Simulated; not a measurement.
Input and output for `OC1=[CH][Ga]([F])[O]1`.

```yaml
crystal:
  periodic: [false, false, false]
  atoms:
    - {symbol: O, position_ang: [-0.904019, 0.463405, -1.938950]}
    - {symbol: C, position_ang: [-0.298396, 0.171572, -0.616984]}
    - {symbol: C, position_ang: [0.422882, -1.130695, -0.221935]}
    - {symbol: Ga, position_ang: [0.696405, -0.234678, 1.644681]}
    - {symbol: F, position_ang: [1.175315, 0.166744, 3.470840]}
    - {symbol: O, position_ang: [-0.395485, 1.227184, 0.417349]}
    - {symbol: H, position_ang: [-1.325706, 1.458133, -1.881473]}
    - {symbol: H, position_ang: [0.628993, -2.121687, -0.873539]}
basis:
  gaussian: {orbitals: def2-TZVPD, nuclear_model: gaussian}
hamiltonian: {xc: {name: wB97}}
output: {forces: true}
```

```sh
$ dft run in.yaml --threads 4 --pin off --events-out ev --progress --plain --max-ram 10444MiB
```

It prints (some lines left out):

```
Functional definition: wB97
1391 factors; their error is unknown
500 factors; integrals over basis functions are off by at most 3.8e-5 eV
mean field evaluation 1: about -61290.5421 eV, gradient 7.1e1 eV
mean field evaluation 2: about -61284.9830 eV, gradient 1.0e2 eV
mean field evaluation 4: about -61299.0916 eV, gradient 4.5e0 eV
mean field evaluation 8: about -61299.1384 eV, gradient 2.6e-1 eV
mean field evaluation 16: about -61299.1048 eV, gradient 6.9e-3 eV
mean field -61299.10484677 eV, -2252.7005530934 hartree, gradient 8.3e-5 eV, S^2 0.000000; 0 other end points of the search recorded, 0 dependent functions left out
reference -61299.10482928 eV, -2252.7005524505 hartree; 35, 35 occupied and 231, 231 virtual orbitals, 1391 factors
Total energy: -61299.10482928 eV, -2252.7005524505 hartree
Atom 0 at    -0.904019     0.463405    -1.938950 Å, force     0.490984     2.387385     4.313769 eV/Å
Atom 1 at    -0.298396     0.171572    -0.616984 Å, force     0.504120    -0.052437     1.335959 eV/Å
Atom 2 at     0.422882    -1.130695    -0.221935 Å, force    -1.901092     3.639750    -0.785324 eV/Å
Atom 3 at     0.696405    -0.234678     1.644681 Å, force    -0.588266     0.741811    -0.717836 eV/Å
Atom 4 at     1.175315     0.166744     3.470840 Å, force    -0.872639    -0.779715    -3.387121 eV/Å
Atom 5 at    -0.395485     1.227184     0.417349 Å, force     1.215974    -5.033080    -2.839760 eV/Å
Atom 6 at    -1.325706     1.458133    -1.881473 Å, force     1.704490    -3.677986     0.191121 eV/Å
Atom 7 at     0.628993    -2.121687    -0.873539 Å, force    -0.553570     2.774271     1.889191 eV/Å
Dipole moment:     0.026636    -0.241847    -0.224718 e Å
```

Hardware: 4 threads of an Arm Neoverse V2 on a shared host. Wall time 8 s, peak host memory 0.67 GiB.
